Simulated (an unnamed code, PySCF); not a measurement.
Isomers of CH7BN2. All species are isolated molecules in the gas phase. One relaxed conformer stands for each flexible species; it need not be the lowest. Strings in code marks are SMILES.

Quantity: vertical ionisation energy (energy after one electron is removed minus that of the parent at the parent's geometry), in eV.

Level 1: B3LYP/6-31G* // B3LYP-D3(BJ)/def2-TZVP (PySCF)
Level 2: SVWN5/6-31G* // B3LYP-D3(BJ)/def2-TZVP (PySCF)
Level 3: minus the HOMO energy of HF/STO-3G // B3LYP-D3(BJ)/def2-TZVP (PySCF)
Level 4: HF/cc-pVTZ // B3LYP-D3(BJ)/def2-TZVP (unnamed code)

| species | level 2 | level 3 | level 4 |
|---|---|---|---|
| `CNBN` (C–N–B–N torsion 180°) | 8.24 | 7.69 | 7.71 |
| `BNCN` | 9.23 | 9.08 | 8.54 |
| `NBCN` | 8.47 | 8.17 | 7.86 |

### Question
What does level 1 give for each, and how far do the other levels lie from it on average?

### Answer

- `CNBN` (C–N–B–N torsion 180°): 8.29
- `BNCN`: 9.40
- `NBCN`: 8.69
Mean absolute difference from level 1, which has limits of its own, over these rows (drawn at random from the members that have all these levels): level 2 0.149 eV, level 3 0.48 eV, level 4 0.76 eV.
